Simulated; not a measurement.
Neutral dubnium, 105 electrons, occupied as [Rn] 5f14 6d3 7s2.

Calculated with a radial shooting solver on a logarithmic mesh with Libxc functionals: Dirac Kohn-Sham, LDA (Slater exchange, VWN5 correlation), spin-unpolarised, spherical densities, point nucleus; open shells are shared between the two j in proportion to 2j + 1.

Energy parts (eV):
part                       energy
total                 -1082296.33
kinetic                1465430.39
electron-nucleus      -2925500.61
Hartree                 394073.62
exchange-correlation    -16299.74

Orbitals (lengths in bohr, moments of r in powers of bohr):
\begin{tabular}{lrrrrr}
orbital & occ. & eigenvalue (eV) & <r> & <r^2> & small-component weight \\ \hline
1s1/2 & 2 & -161697.6 & 0.01101 & 0.0001744 & 1.76e-01 \\
2s1/2 & 2 & -31859.75 & 0.04532 & 0.002512 & 4.27e-02 \\
2p1/2 & 2 & -30821.18 & 0.03590 & 0.001672 & 4.29e-02 \\
2p3/2 & 4 & -23235.79 & 0.04811 & 0.002826 & 3.38e-02 \\
3s1/2 & 2 & -8366.789 & 0.1192 & 0.01645 & 1.49e-02 \\
3p1/2 & 2 & -7900.710 & 0.1111 & 0.01457 & 1.49e-02 \\
3p3/2 & 4 & -6093.235 & 0.1329 & 0.02057 & 1.22e-02 \\
3d3/2 & 4 & -5406.569 & 0.1136 & 0.01517 & 1.21e-02 \\
3d5/2 & 6 & -5074.867 & 0.1198 & 0.01672 & 1.15e-02 \\
4s1/2 & 2 & -2292.667 & 0.2565 & 0.07452 & 5.68e-03 \\
4p1/2 & 2 & -2076.251 & 0.2531 & 0.07317 & 5.57e-03 \\
4p3/2 & 4 & -1574.686 & 0.2939 & 0.09819 & 4.53e-03 \\
4d3/2 & 4 & -1247.831 & 0.2863 & 0.09443 & 4.31e-03 \\
4d5/2 & 6 & -1161.998 & 0.2976 & 0.1018 & 4.09e-03 \\
4f5/2 & 6 & -731.1011 & 0.2782 & 0.08967 & 3.74e-03 \\
4f7/2 & 8 & -706.5823 & 0.2836 & 0.09298 & 3.65e-03 \\
5s1/2 & 2 & -550.0504 & 0.5147 & 0.2966 & 2.06e-03 \\
5p1/2 & 2 & -458.4054 & 0.5277 & 0.3132 & 1.95e-03 \\
5p3/2 & 4 & -321.9866 & 0.6120 & 0.4207 & 1.53e-03 \\
5d3/2 & 4 & -191.7188 & 0.6598 & 0.4944 & 1.30e-03 \\
5d5/2 & 6 & -171.9345 & 0.6873 & 0.5365 & 1.21e-03 \\
6s1/2 & 2 & -83.9289 & 1.111 & 1.378 & 5.26e-04 \\
6p1/2 & 2 & -55.0389 & 1.220 & 1.673 & 4.33e-04 \\
6p3/2 & 4 & -32.2309 & 1.493 & 2.514 & 2.88e-04 \\
5f5/2 & 6 & -24.9067 & 0.8896 & 0.9460 & 7.46e-04 \\
5f7/2 & 8 & -21.5689 & 0.9168 & 1.008 & 7.09e-04 \\
7s1/2 & 2 & -6.6136 & 3.108 & 10.97 & 6.16e-05 \\
6d3/2 & 1.2 & -3.8552 & 2.399 & 6.953 & 1.11e-04 \\
6d5/2 & 1.8 & -2.7160 & 2.664 & 8.680 & 8.96e-05 \\
\end{tabular}

The highest occupied level is 6d5/2 at -2.716 eV. For comparison, the ionisation energy in NIST's Atomic Spectra Database is 6.8 eV (theoretical). In exact Kohn-Sham theory the highest level is minus the ionisation energy, but local and semilocal functionals leave it too shallow, through self-interaction and a potential that decays too fast; potentials with the right tail come closer. Summed over all electrons, <r^2> = 87.19 bohr^2, which gives a Langevin (diamagnetic) susceptibility term of -69.1 x 10^-6 cm^3/mol.

Beside tabulated values, note that spin-unpolarised runs miss the spin-polarisation part of the exchange energy of open shells.

The run behind this took 0.52 s (wall time) on one thread (processor not recorded).
